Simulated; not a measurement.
Ligand exchange: SnH2(CH3)2 + SiH3Br → SnH2(CH3)(SiH3) + CH3Br

Species: SnH2(CH3)2, singlet; SiH3Br `[SiH3]Br`, singlet; SnH2(CH3)(SiH3), singlet; CH3Br (bromomethane) `CBr`, singlet. The partners trade CH3 for SiH3: Sn–CH3 and Br–SiH3 bonds give way to Sn–SiH3 and Br–CH3.

Shapes, held fixed at every level: PBE0-D4/def2-TZVP. Programs: an electronic-structure code. The zero-point and thermal change to 298 K, harmonic and unscaled (PBE0-D4/def2-TZVP), is +1.3 kJ/mol.

```json
{"level": "HF/def2-SVP", "kind": "Hartree–Fock", "ΔH(298 K) (kJ/mol)": "+106.1", "less CCSD(T)/def2-TZVPP": "+1.7", "core time (sum over the molecules)": "–"}
{"level": "SPW92/def2-TZVPP", "kind": "LDA", "ΔH(298 K) (kJ/mol)": "+91.5", "less CCSD(T)/def2-TZVPP": "-12.9", "core time (sum over the molecules)": "14 s"}
{"level": "r2SCAN-D4/def2-TZVPP", "kind": "meta-GGA", "ΔH(298 K) (kJ/mol)": "+101.9", "less CCSD(T)/def2-TZVPP": "-2.5", "core time (sum over the molecules)": "40 s"}
{"level": "B3LYP-D4/def2-TZVPP", "kind": "global hybrid", "ΔH(298 K) (kJ/mol)": "+98.1", "less CCSD(T)/def2-TZVPP": "-6.3", "core time (sum over the molecules)": "37 s"}
{"level": "PBE0-D4/def2-TZVPP", "kind": "global hybrid", "ΔH(298 K) (kJ/mol)": "+96.1", "less CCSD(T)/def2-TZVPP": "-8.3", "core time (sum over the molecules)": "25 s"}
{"level": "CCSD(T)/def2-SVP", "kind": "coupled cluster or CI", "ΔH(298 K) (kJ/mol)": "+98.7", "less CCSD(T)/def2-TZVPP": "-5.7", "core time (sum over the molecules)": "32 s"}
{"level": "CCSD(T)/def2-TZVPP", "kind": "coupled cluster or CI", "ΔH(298 K) (kJ/mol)": "+104.4", "less CCSD(T)/def2-TZVPP": "0.0", "core time (sum over the molecules)": "12 min"}
```

The highest level, CCSD(T)/def2-TZVPP, gives ΔH(298 K) = +104.4 kJ/mol; the levels span +91.5 to +106.1. The column of differences is taken from that level and isn't an error. No measured value is set beside it here. For atoms past krypton def2 sets carry core potentials with scalar relativity. Relativity is left out for Br. Outer-core shells of Br, Sn are correlated in most correlated rows, in sets that cover them unevenly. Core time is wall time times threads, on shared x86 and Arm servers, and rough.

Timing: 28 timed runs behind this (inputs of 5 to 11 atoms) needed 0.65 s to 2.1 min of wall time each (median 2.1 s), on 2 to 4 threads of Arm Neoverse V1 or Intel Xeon 6975P-C (where recorded). For example: PBE0-D4/def2-TZVPP single point (4 runs), 0.9 to 2.7 s each; B3LYP-D4/def2-TZVPP single point (4 runs), 1.2 to 4.3 s each; r2SCAN-D4/def2-TZVPP single point (4 runs), 1.7 to 4.2 s each; PBE0-D4/def2-TZVP vibrational analysis (4 runs), 20 s to 2 min each. The times give a sense of scale, and aren't a controlled comparison. Some hosts were shared with other jobs. The program was a development build.
